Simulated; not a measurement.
Results of a calculation; reference values are marked as such.
All-electron atom: Si7+ in [He] 2p5 (not the ground configuration).

Level of theory: scalar-relativistic Kohn-Sham, OLYP, spin-polarised, spherical densities, point nucleus; open shells are filled with parallel spins first (a radial shooting solver on a logarithmic mesh with Libxc functionals).

Energy parts (hartree):
part                      energy
total                 -260.18372
kinetic                261.00120
electron-nucleus      -573.66981
Hartree                 67.96417
exchange-correlation   -15.47928

Orbitals (lengths in bohr, moments of r in powers of bohr):
orbital  occ.  eigenvalue (hartree)  <1/r>     <r>
1s up       1             -73.43468  13.66  0.1110
1s down     1             -73.37527  13.67  0.1109
2p up       3             -10.06230  2.735  0.4691
2p down     2              -9.86072  2.719  0.4729

The highest occupied level is 2p down at -268.32 eV. Spin moment in Bohr magnetons: 1. Summed over all electrons, <r^2> = 1.392 bohr^2, which gives a Langevin (diamagnetic) susceptibility term of -1.1 x 10^-6 cm^3/mol.

The calculation behind this took 0.09 s of wall time on one thread of Arm Neoverse N1. The host was shared with other jobs, which can slow a run.
